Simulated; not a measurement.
A set of 12 reactions (ligand exchange), with CCSD(T)/CBS values in kJ/mol:

| reaction | ΔE |
| --- | --- |
| `C/C=[C](/F)[ZnH]` + CH₃SH → `C[S][ZnH]` + `C/C=C\F` | -99.6 |
| `[OH][AlH][BH][SeH]` + PH₃ → `P[SeH]` + `[BH2][AlH][OH]` | 100.1 |
| `CO[SiH2]S[SiH2]OC` + H₂Se → `CO[SiH2][SeH]` + `CO[SiH2]S` | 8.7 |
| `NC(F)([SiH3])[SiH3]` + `N[SiH](N)N` → `N[SiH](N)N[SiH3]` + `NC(F)[SiH3]` | -74.5 |
| `BNC=C=C` + `CNCN` → `BN(C)CN` + `C=C=CN` | -2.6 |
| `[CH3][AlH][NH][AlH2]` + H₂S → `[CH3][AlH][SH]` + `[NH2][AlH2]` | -23.5 |
| `[Cl][SbH2]` + `NC=O` → `O=C[NH][SbH2]` + HCl | 59.0 |
| `COB(F)S` + HBr → `COB(F)Br` + H₂S | -14.4 |
| `OB([SiH3])N[SiH3]` + `[OH][Mg][Cl]` → `[SiH3][O][Mg][Cl]` + `OBN[SiH3]` | -144.0 |
| `C[CH2][Ge][OH]` + H–F → `C[CH2][Ge][F]` + H₂O | -24.4 |
| `BC(=C)[SiH2][SiH3]` + `NCS` → `BNCS` + `C=C[SiH2][SiH3]` | -134.0 |
| `[NH2][Ti]([OH])([F])[F]` + NH₃ → `[NH2][Ti]([NH2])([F])[F]` + H₂O | 52.5 |

Program: an electronic-structure code. Geometries: PBE0-D4/def2-TZVP. ΔE: electronic, gas phase. CCSD(T)/CBS adds triple-zeta CCSD(T) − MP2 to the extrapolated MP2 energy (def2 sets, frozen cores). This one scheme is used for every species. Double bonds are as drawn, so ΔE can hold a change between cis and trans. Functionals use def2-TZVPP. B3LYP here is the variant with VWN-RPA as its local correlation; programs differ in this. Elements past krypton have def2 core potentials. For Br, Ge, Mg, Sb, Se, Ti outer-core shells are correlated without core-valence functions, which leaves a few kJ/mol of doubt a bond. Scalar relativity is left out up to krypton. One conformer a species, not always the lowest.

(1) Give the mean, mean absolute and largest difference (level minus CCSD(T)/CBS, kJ/mol) for: PBE-D4, B3LYP-D4, ωB97X-V, ωB97M-V, PBE, PBE0, B3LYP, MP2/def2-TZVPP, CCSD(T)/def2-TZVPP, MP2/def2-QZVPP, SCS-MP2/def2-QZVPP, HF/CBS(def2), MP2/CBS(def2), CCSD/CBS(def2). (An estimate is asked.)

The largest T1 diagnostic in the set is 0.024, for `[NH2][Ti]([NH2])([F])[F]` (customary mark 0.02).

CCSD(T)/CBS is a level of theory with its own doubt, and the functionals carry their triple-zeta basis error, so these figures describe this set and don't rank the functionals.

Answers

(1) The program gave:
```tsv
level	mean	mean absolute	largest
PBE-D4	4.2	6.3	26.9
B3LYP-D4	1.4	4.0	7.3
ωB97X-V	1.2	3.8	8.8
ωB97M-V	0.9	3.1	6.6
PBE	2.9	7.3	23.8
PBE0	1.2	5.5	14.4
B3LYP	-0.6	6.1	14.5
MP2/def2-TZVPP	0.4	3.4	-6.2
CCSD(T)/def2-TZVPP	1.2	3.1	6.8
MP2/def2-QZVPP	-0.5	1.9	-6.5
SCS-MP2/def2-QZVPP	-1.4	2.8	-11.2
HF/CBS(def2)	-5.8	14.9	-32.1
MP2/CBS(def2)	-0.8	1.7	-5.9
CCSD/CBS(def2)	-1.1	2.4	-5.5
```

Wall-clock times of runs on species here (2 to 17 atoms): PBE-D4/def2-TZVPP single point (46 runs), 0.2 to 5.5 s each on 2 to 4 threads, plus one NVIDIA H100 GPU for one of the runs; B97M-V/def2-TZVPP single point (39 runs), 0.45 to 18 s each on 2 to 4 threads, plus one NVIDIA H100 GPU for one of the runs; PBE0-D4/def2-TZVP relaxation (46 runs), 0.6 s to 2.8 min each on 2 to 4 threads, plus one NVIDIA H100 GPU for 3 of the runs; PBE0-D4/def2-TZVP vibrational analysis (38 runs), 0.8 s to 3.6 min each on 2 to 4 threads, plus one NVIDIA H100 GPU for one of the runs. They ran on various AMD EPYC, Arm Neoverse and Intel Xeon processors (where recorded). Some hosts and some GPUs were shared with other jobs. The program was a development build.
